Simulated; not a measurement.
## Molecular dynamics of CH$_{5}$Cl$_{2}$Ga

input.yaml

```yaml
crystal:
  periodic: [false, false, false]
  atoms:
    - { symbol: Ga, position_ang: [-0.034011, 0.436338, -0.171154] }
    - { symbol: Cl, position_ang: [-0.00883, -0.112312, 2.290499] }
    - { symbol: C, position_ang: [1.713859, 0.051204, -0.970242] }
    - { symbol: H, position_ang: [1.920811, -1.017325, -0.895354] }
    - { symbol: H, position_ang: [1.719762, 0.329516, -2.025008] }
    - { symbol: H, position_ang: [2.505552, 0.595798, -0.455747] }
    - { symbol: Cl, position_ang: [-1.954305, -0.153901, -0.955009] }
    - { symbol: H, position_ang: [-0.236168, 1.891087, 0.710509] }
    - { symbol: H, position_ang: [-0.17797, 1.235697, 1.579106] }
basis:
  gaussian: { orbitals: def2-SVP }
hamiltonian:
  xc: hf
md:
  timestep: 0.5
  n_steps: 200
  ensemble: nve
  temperature: 300.0
  initial_velocities: maxwell_boltzmann
  seed: 10776
```

Command:

```bash
$ dft run input.yaml --threads 2 --pin off --max-ram 3072MiB --backend cpu --events-out ev --progress --plain --runs-dir out
```

It starts at the highest image of a converged band. Of that band: Neighbouring images differ by up to 1.2 eV, so the band resolves the path poorly. A vibrational analysis at the climbing image gives one clearly imaginary mode, 1518i cm⁻¹: a first-order saddle point.

Output, in part (one step line in 7, the closing report, with atoms numbered from 0):

```
md step     0: t =     0.00 fs  T =   300.0 K  F+E_penalty+E_count = -78436.57573029 eV  E_kin = 0.271446 eV  conserved = -78436.30428430 eV  (34 SCF iters)
md step     7: t =     3.50 fs  T =   144.1 K  F+E_penalty+E_count = -78436.43360830 eV  E_kin = 0.130391 eV  conserved = -78436.30321779 eV  (27 SCF iters)
md step    14: t =     7.00 fs  T =    83.6 K  F+E_penalty+E_count = -78436.37849936 eV  E_kin = 0.075655 eV  conserved = -78436.30284419 eV  (28 SCF iters)
md step    21: t =    10.50 fs  T =   252.6 K  F+E_penalty+E_count = -78436.53252439 eV  E_kin = 0.228516 eV  conserved = -78436.30400842 eV  (35 SCF iters)
md step    28: t =    14.00 fs  T =   218.6 K  F+E_penalty+E_count = -78436.50119838 eV  E_kin = 0.197799 eV  conserved = -78436.30339908 eV  (34 SCF iters)
md step    35: t =    17.50 fs  T =   322.5 K  F+E_penalty+E_count = -78436.59443348 eV  E_kin = 0.291788 eV  conserved = -78436.30264527 eV  (34 SCF iters)
md step    42: t =    21.00 fs  T =   797.7 K  F+E_penalty+E_count = -78437.02564775 eV  E_kin = 0.721785 eV  conserved = -78436.30386236 eV  (34 SCF iters)
md step    49: t =    24.50 fs  T =  1026.5 K  F+E_penalty+E_count = -78437.23257623 eV  E_kin = 0.928802 eV  conserved = -78436.30377450 eV  (35 SCF iters)
md step    56: t =    28.00 fs  T =  1173.2 K  F+E_penalty+E_count = -78437.36468756 eV  E_kin = 1.061492 eV  conserved = -78436.30319602 eV  (35 SCF iters)
md step    63: t =    31.50 fs  T =  1483.9 K  F+E_penalty+E_count = -78437.64709428 eV  E_kin = 1.342703 eV  conserved = -78436.30439165 eV  (35 SCF iters)
md step    70: t =    35.00 fs  T =  1579.8 K  F+E_penalty+E_count = -78437.73346710 eV  E_kin = 1.429436 eV  conserved = -78436.30403154 eV  (28 SCF iters)
md step    77: t =    38.50 fs  T =  1667.4 K  F+E_penalty+E_count = -78437.81240409 eV  E_kin = 1.508689 eV  conserved = -78436.30371504 eV  (28 SCF iters)
md step    84: t =    42.00 fs  T =  1963.5 K  F+E_penalty+E_count = -78438.08101474 eV  E_kin = 1.776637 eV  conserved = -78436.30437753 eV  (28 SCF iters)
md step    91: t =    45.50 fs  T =  2060.8 K  F+E_penalty+E_count = -78438.16899673 eV  E_kin = 1.864630 eV  conserved = -78436.30436663 eV  (28 SCF iters)
md step    98: t =    49.00 fs  T =  2054.1 K  F+E_penalty+E_count = -78438.16259567 eV  E_kin = 1.858629 eV  conserved = -78436.30396712 eV  (27 SCF iters)
md step   105: t =    52.50 fs  T =  2122.2 K  F+E_penalty+E_count = -78438.22458030 eV  E_kin = 1.920201 eV  conserved = -78436.30437910 eV  (26 SCF iters)
md step   112: t =    56.00 fs  T =  1921.6 K  F+E_penalty+E_count = -78438.04317875 eV  E_kin = 1.738732 eV  conserved = -78436.30444722 eV  (35 SCF iters)
md step   119: t =    59.50 fs  T =  1596.7 K  F+E_penalty+E_count = -78437.74828303 eV  E_kin = 1.444740 eV  conserved = -78436.30354326 eV  (27 SCF iters)
md step   126: t =    63.00 fs  T =  1536.7 K  F+E_penalty+E_count = -78437.69439954 eV  E_kin = 1.390460 eV  conserved = -78436.30393990 eV  (27 SCF iters)
md step   133: t =    66.50 fs  T =  1532.6 K  F+E_penalty+E_count = -78437.69034865 eV  E_kin = 1.386764 eV  conserved = -78436.30358492 eV  (26 SCF iters)
md step   140: t =    70.00 fs  T =  1674.5 K  F+E_penalty+E_count = -78437.81861219 eV  E_kin = 1.515079 eV  conserved = -78436.30353356 eV  (27 SCF iters)
md step   147: t =    73.50 fs  T =  2015.6 K  F+E_penalty+E_count = -78438.12742100 eV  E_kin = 1.823745 eV  conserved = -78436.30367636 eV  (28 SCF iters)
md step   154: t =    77.00 fs  T =  2152.0 K  F+E_penalty+E_count = -78438.25094419 eV  E_kin = 1.947128 eV  conserved = -78436.30381642 eV  (33 SCF iters)
md step   161: t =    80.50 fs  T =  2072.5 K  F+E_penalty+E_count = -78438.17838711 eV  E_kin = 1.875262 eV  conserved = -78436.30312470 eV  (34 SCF iters)
md step   168: t =    84.00 fs  T =  2090.1 K  F+E_penalty+E_count = -78438.19459730 eV  E_kin = 1.891173 eV  conserved = -78436.30342478 eV  (35 SCF iters)
md step   175: t =    87.50 fs  T =  1906.7 K  F+E_penalty+E_count = -78438.02847998 eV  E_kin = 1.725190 eV  conserved = -78436.30328971 eV  (35 SCF iters)
md step   182: t =    91.00 fs  T =  1611.9 K  F+E_penalty+E_count = -78437.76124806 eV  E_kin = 1.458469 eV  conserved = -78436.30277858 eV  (27 SCF iters)
md step   189: t =    94.50 fs  T =  1490.2 K  F+E_penalty+E_count = -78437.65127105 eV  E_kin = 1.348336 eV  conserved = -78436.30293476 eV  (35 SCF iters)
md step   196: t =    98.00 fs  T =  1374.9 K  F+E_penalty+E_count = -78437.54708065 eV  E_kin = 1.244049 eV  conserved = -78436.30303211 eV  (35 SCF iters)
md step   200: t =   100.00 fs  T =  1268.2 K  F+E_penalty+E_count = -78437.45134274 eV  E_kin = 1.147528 eV  conserved = -78436.30381478 eV  (36 SCF iters)
Total energy: -78437.45134274 eV, -2882.5231700316 hartree
Atom 0 at     0.020849    -0.052126    -0.106787 Å, force     1.305357     1.014456     2.017226 eV/Å
Atom 1 at    -0.082551    -0.121282     2.371041 Å, force     0.260842    -0.105491    -2.841946 eV/Å
Atom 2 at     1.630281     0.732108    -1.158594 Å, force    -1.339421    -0.271631    -0.379654 eV/Å
Atom 3 at     2.209189     0.057604    -1.838253 Å, force    -0.204707     0.407123     1.241107 eV/Å
Atom 4 at     1.148109     1.460323    -1.855322 Å, force     0.192208    -0.422816     0.715489 eV/Å
Atom 5 at     2.175210     1.287156    -0.385473 Å, force     0.460100    -0.363178    -0.526864 eV/Å
Atom 6 at    -1.911027     0.111785    -0.937719 Å, force    -0.674237    -0.258455    -0.225411 eV/Å
Atom 7 at    -0.921607     8.100589    -1.253676 Å, force     0.174755     0.376564    -0.082538 eV/Å
Atom 8 at    -0.607062     8.774222    -1.402275 Å, force    -0.174897    -0.376574     0.082591 eV/Å
Dipole moment:     0.500724    -0.070042    -0.716045 e Å
```

All steps were run. The conserved energy stayed within 0.21 meV per atom of its start (net change 0.052 meV per atom), so the integration is sound. The kinetic energy rose, since the run started high on the potential surface and went downhill. It ends in pieces (CH3Cl2Ga + H2), so much of that is their flight and rotation, not heat. A run of 0.1 ps of so small a system gives no equilibrium averages. The orbitals stay closed-shell, which can raise the energy where a bond breaks towards radicals; this wasn't checked here.

Between its relaxed ends the band would form Ga1–H8, Cl2–H9 and break Ga1–Cl2, H8–H9. These pairs go: Ga1–H8 1.71 → 8.29 Å, Cl2–H9 1.53 → 9.68 Å, Ga1–Cl2 2.52 → 2.48 Å, H8–H9 1.09 → 0.76 Å. In the last frame they stand as before the step (other bonds may differ from the relaxed reactants and products). It ends as CH3Cl2Ga + H2. Pairs count as bonded within 1.25 times the sum of covalent radii (0.12 Å more for H–H).

Last frame:

```xyz
9
Properties=species:S:1:pos:R:3
Ga 0.021 -0.052 -0.107
Cl -0.083 -0.121 2.371
C 1.630 0.732 -1.159
H 2.209 0.058 -1.838
H 1.148 1.460 -1.855
H 2.175 1.287 -0.386
Cl -1.911 0.112 -0.938
H -0.922 8.101 -1.254
H -0.607 8.774 -1.402
```

Run time: 3.5 min on 2 threads of Intel(R) Xeon(R) 6975P-C (Granite Rapids) (shared host), peak memory 0.26 GiB.
